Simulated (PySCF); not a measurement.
Several compounds and their computed core spectra got separated.

Method: delta-SCF UKS SCAN, pcX-2 on the ionised atom, pcseg-1 elsewhere, spin-free X2C (PySCF 2.14.0). Geometries: GFN2-xTB; isolated species, one conformer each.

Line lists (1s up to Mg, 2p3/2 beyond; areas count atoms within a level, one atom standing for each set equivalent by bonding):
1. C 1s: 289.90 (area 1), 290.04 (area 1), 290.39 (area 1), 290.66 (area 1), 292.20 (area 1) eV; O 1s: 538.72 eV
2. C 1s: 289.78 (area 1), 290.28 (area 1), 290.56 (area 1) eV; Si 2p3/2: 106.38 eV; P 2p3/2: 135.82 eV
3. C 1s: 284.11 (area 1), 284.19 (area 1), 284.86 (area 1), 285.02 (area 1) eV; P 2p3/2: 129.74 eV

Structures:
A. `C=CP(C)[SiH3]`
B. `C#C[P-]C=C`
C. `C=C/C=C\CO`

**Question.** Which list belongs to which compound?

**Answer.** 
- 1 = C: no other candidate has this set of levels. C 1s: 289.90 terminal =CH2 carbon, 290.04 alkene CH carbon, 290.39 alkene CH carbon, 290.66 alkene CH carbon, 292.20 carbinol carbon (C–OH); O 1s: 538.72 alcohol oxygen.
- 2 = A: no other candidate has this set of levels. C 1s: 289.78 terminal =CH2 carbon, 290.28 alkene CH carbon, 290.56 sp3 carbon bound to phosphorus; Si 2p3/2: 106.38 SiH3 silicon; P 2p3/2: 135.82 three-coordinate phosphorus.
- 3 = B: no other candidate has this set of levels. C 1s: 284.11 terminal alkyne carbon, 284.19 terminal =CH2 carbon, 284.86 alkyne carbon, 285.02 alkene CH carbon; P 2p3/2: 129.74 phosphorus bonded to 2 C.

The 2p values aren't plain energy differences: one relaxed spin-free 2p hole is combined with a matrix within the shell (ground-state 2p orbital-energy differences and spin–orbit coupling). 2p3/2, the mean of its two sublevels, lies a third of the splitting below the shell's mean and 2p1/2 two thirds above it; the statistical areas are 2:1. 2 of these hole states are spin-contaminated (⟨S²⟩ up to 0.91, against 0.75; counted from 0.85) and less certain.

Timing: 3 timed runs behind this (inputs of 9 to 14 atoms) needed 32 to 86 s of wall time each, on one thread of Arm Neoverse V1 (where recorded). Some hosts were shared with other jobs.
